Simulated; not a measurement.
The numbers below are computed, except where a source is named.
Species: Np I. Configuration: [Rn] 5f(up 2, down 2) 6d(up 0.5, down 0.5) 7s2 (fractional occupations, a model configuration). Level of theory: scalar-relativistic Kohn-Sham, r2SCAN, spin-polarised, spherical densities, finite nucleus; meta-GGA in the generalised Kohn-Sham scheme; Fermi nuclear charge, rms radius 5.7436 fm (a radial shooting solver on a logarithmic mesh with Libxc functionals).

Radial electron density D(r) = 4 pi r^2 rho(r):

r (bohr),D(r) (e/bohr)
0.002663,72.05
0.003125,83.50
0.003668,95.32
0.004304,106.9
0.005051,117.5
0.005927,126.3
0.007011,132.5
0.008228,134.8
0.009656,133.5
0.01133,129.2
0.0133,123.4
0.0156,119.0
0.01831,118.9
0.02149,125.7
0.02522,139.8
0.02959,158.4
0.03473,175.3
0.04075,183.4
0.04782,178.5
0.05612,163.6
0.06586,148.7
0.07729,145.6
0.0907,157.7
0.1064,173.5
0.1249,174.8
0.1466,153.5
0.172,123.4
0.2019,108.2
0.2369,115.8
0.278,127.7
0.3262,120.2
0.3828,91.89
0.4492,61.81
0.5272,45.59
0.6186,41.16
0.726,37.63
0.852,30.10
0.9998,21.63
1.183,15.42
1.388,11.96
1.629,9.194
1.911,6.415
2.243,4.009
2.632,2.398
3.089,1.532
3.625,1.078
4.254,0.7567
4.992,0.4733
5.858,0.2458
6.874,0.1014
8.067,0.03238
9.467,0.007914
11.11,0.001474
13.04,0.0002097

D(r) has 4 maxima, at r = 0.00843, 0.0417, 0.116, 0.287 bohr, and minima at 0.0170, 0.0737, 0.205 bohr, inside which lie 1.84, 10.84, 30.09 electrons.

Cost: the run behind this took 0.41 s on one thread (processor not recorded).
